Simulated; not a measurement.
No IV, configuration [Hg] 5f13 6p5 6d1 (not the ground configuration). Calculated with a radial shooting solver on a logarithmic mesh with Libxc functionals: scalar-relativistic Kohn-Sham, BLYP, spin-polarised, spherical densities, finite nucleus; open shells are filled with parallel spins first (spin-orbit coupling, left out, can overturn this in heavy ions); Fermi nuclear charge, rms radius 5.9 fm (estimated from 0.836 A^(1/3) + 0.57 fm).

Unscreened Slater integrals over Kohn-Sham orbitals (eV). They are taken over the spin-up orbitals.

F0(6d,6d): 11.116
F2(6d,6d): 5.9764
F4(6d,6d): 3.9967
F0(6d,5f): 13.747
F2(6d,5f): 4.2540
F4(6d,5f): 2.1886
G1(6d,5f): 2.0887
G3(6d,5f): 1.6403
G5(6d,5f): 1.2562
F0(6d,6p): 12.880
F2(6d,6p): 6.1727
G1(6d,6p): 6.7565
G3(6d,6p): 4.2432
F0(6d,6s): 13.487
G2(6d,6s): 3.1274
F0(5f,5f): 24.770
F2(5f,5f): 12.304
F4(5f,5f): 8.0482
F6(5f,5f): 5.9167
F0(5f,6p): 18.819
F2(5f,6p): 8.0265
G2(5f,6p): 4.9043
G4(5f,6p): 3.6703
F0(5f,6s): 22.053
G3(5f,6s): 6.6078
F0(6p,6p): 16.400
F2(6p,6p): 8.9904
F0(6p,6s): 18.034
G1(6p,6s): 10.927
F0(6s,6s): 20.564

Derived for the open shells (J is the average intra-shell exchange parameter used in DFT+U). 5f: F4/F2 = 0.654, F6/F2 = 0.481, J = (286 F2 + 195 F4 + 250 F6)/6435 = 1.021 eV. 6p: J = F2/5 = 1.798 eV. 6d: Racah B = F2/49 - 5 F4/441 = 0.07665 eV, C = 35 F4/441 = 0.3172 eV, C/B = 4.14, F4/F2 = 0.669, J = (F2 + F4)/14 = 0.7124 eV.

Cost: the run behind this took 0.48 s on one thread (processor not recorded).
